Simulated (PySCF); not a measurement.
**How methods differ on the ionisation energy of Ac(87+)**

Ac(87+) 1s2 (1S) → Ac(88+) 1s1 (2S), as a difference of total energies. Calculation: PySCF 2.14, in an even-tempered Gaussian basis (16 s from 310 bohr⁻², ratio 2.2; 7 p from 470 bohr⁻², ratio 2.4; 4 d from 1400 bohr⁻², ratio 2.4; 3 f from 2100 bohr⁻², ratio 2.4; 3 g from 3200 bohr⁻², ratio 2.4); the spin-free X2C one-electron Hamiltonian (Gaussian nucleus). Correlated levels: nothing frozen; virtual orbitals above 40 to 60 times the deepest correlated orbital energy dropped. The calculations carry no spin-orbit coupling.

| method | ionisation energy (eV) | difference from reference (eV) |
| --- | --- | --- |
| UHF | 120308.2 | +362.5 |
| LDA | 120194.0 | +248.3 |
| PBE | 120331.4 | +385.7 |
| PBE0 | 120325.8 | +380.1 |
| r2SCAN | 120330.4 | +384.7 |
| BP86 | 120348.6 | +402.9 |
| MN15 | 120510.5 | +564.8 |
| MP2 (all electrons) | 120310.8 | +365.1 |
| SCS-MP2 (all electrons) | 120311.3 | +365.6 |

Reference: 119945.7 ± 0.6 eV (theoretical estimate listed by NIST; NIST Atomic Spectra Database, ionization energies).

For this ion Breit and QED terms and the two-electron picture change, all absent here, outweigh the differences among the correlated methods.
